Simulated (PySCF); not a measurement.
Compound: CH6FNSi.
Bonds: C1–N2, N2–Si3, Si3–F4. Hydrogens: H5, H6, H7 on C1; H8 on N2; H9, H10 on Si3.

Structure optimised with GFN2-xTB, isolated species.

Problem. Give the optimised bond lengths and angles.

Solution. 
```csv
bond,length (pm),order
C1–N2,143.9,single
N2–Si3,170.4,single
Si3–F4,160.9,single
"C1–H5, C1–H6, C1–H7",109.2,single
N2–H8,100.7,single
"Si3–H9, Si3–H10",145.9,single
```

Bonds in one row agree within 1 pm and their mean is given. Orders are formal, as drawn. A selection of angles:
```csv
angle,degrees
N2–C1–H5,111.5
N2–C1–H6,109.2
H5–C1–H6,108.3
C1–N2–Si3,126.8
C1–N2–H8,113.3
Si3–N2–H8,119.8
N2–Si3–F4,102.9
N2–Si3–H9,114.1
F4–Si3–H9,105.8
H9–Si3–H10,113.4
```

Dihedral angles: C1–N2–Si3–F4 -179° (antiperiplanar).

Si3 (fluorine-bound silicon) is distorted tetrahedral (angles from 102.9° to 114.1°). The 4 heavy atoms lie in one plane (0.004 Å rms). N2 (silicon-bound nitrogen) is planar (angles 126.8°, 119.8° and 113.3°, sum 359.9°, 0.02 Å off the plane of its three neighbours).

Whether it is a minimum is left open (no frequencies). The numbers are those of one conformer.

The numbers are calculated, not measured.

The PBE0/pcSseg-1 NMR shielding run behind this (10 atoms in its input) took 5.1 s of wall time on one thread of Arm Neoverse V2, with a peak memory of 0.49 GiB. The host was shared, so the time is rough.
